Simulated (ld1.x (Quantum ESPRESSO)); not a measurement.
## Which change was made? (Cf, RRKJ)

ld1.x (Quantum ESPRESSO) 7.5 input, shortened:

```
&input
   title='Cf', zed=98., rel=1, dft='PBESOL', iswitch=3,
   config='[Rn] 5f10 6d0 7s2 7p0'
 /
 &inputp
   pseudotype=2, tm=.false., lloc=-1, rcloc=0.70,
   nlcc=.false.
 /
4
6S  1  0   2.00   0.00  1.85  1.85  0.0
6P  2  1   6.00   0.00  2.15  2.15  0.0
5D  3  2  10.00   0.00  1.20  1.20  0.0
5F  4  3  10.00   0.00  0.85  0.85  0.0
 &test
   configts(1)='5d10 5f10 6s2 6p6 6d0 7s2 7p0'
 /
```

Occupied shells without a wave of their own: 7s. They enter only through the test configuration that unscreens the potential.

Cutoffs, loose and tight: the cutoffs (Ry, on a coarse ladder) from which the occupation-weighted sum of valence levels, in a spherical-Bessel basis at the reference potential, stays within 10 and 1 mRy of its value at 400 Ry. They do not see the model core or the augmentation charge, which bear on the density cutoff. Test errors are all-electron minus pseudo excitation energies from the reference, over the configurations 5d10 5f10 6s2 6p6 6d0 7s1 7p0; 5d10 5f10 6s2 6p6 6d0 7s0 7p0; 5d10 5f9 6s2 6p6 6d0 7s0 7p0; 5d10 5f10 6s2 6p6 6d0 7s0 7p2; 5d10 5f10 6s2 6p6 6d1 7s0 7p0; 5d10 5f11 6s2 6p6 6d0 7s0 7p0; 5d10 5f9 6s2 6p6 6d0 7s2 7p0; variants that change the core or the reference have their own tests. The largest error is taken over the tests solved by every variant that gives reliable tests at all, those not shown here included: 5d10 5f10 6s2 6p6 6d0 7s0 7p0; 5d10 5f10 6s2 6p6 6d0 7s1 7p0; 5d10 5f10 6s2 6p6 6d1 7s0 7p0; 5d10 5f11 6s2 6p6 6d0 7s0 7p0.

The base gives: outcome: generated; cutoff, loose: 260 Ry; cutoff, tight: over 300 Ry; bound ghosts: s, p; largest test error (meV): -168.

Q: After one change the result is: outcome: failed: compute_phi: phi has nodes before r_c. Which change was it?
A. wave 6s (bound): rc 1.85 bohr becomes 6s (bound): rc 1.70 bohr
B. wave 6s (bound): rc 1.85 bohr becomes 6s (bound): rc 1.50 bohr
C. wave 6s (bound): rc 1.85 bohr becomes 6s (bound): rc 2.28 bohr

A: A. The others give: wave 6s (bound): rc 1.85 bohr becomes 6s (bound): rc 2.28 bohr → outcome: generated, misses its reference levels by 0.24 eV; cutoff, loose: 260 Ry; cutoff, tight: over 300 Ry; bound ghosts: s, p; largest test error (meV): -873 | wave 6s (bound): rc 1.85 bohr becomes 6s (bound): rc 1.50 bohr → outcome: failed: compute_chi: n is too large.

Run times: 4 timed runs behind this (2 unconverged or failed) lasted 0.22 to 15 s of wall time each, on one thread (processor not recorded).
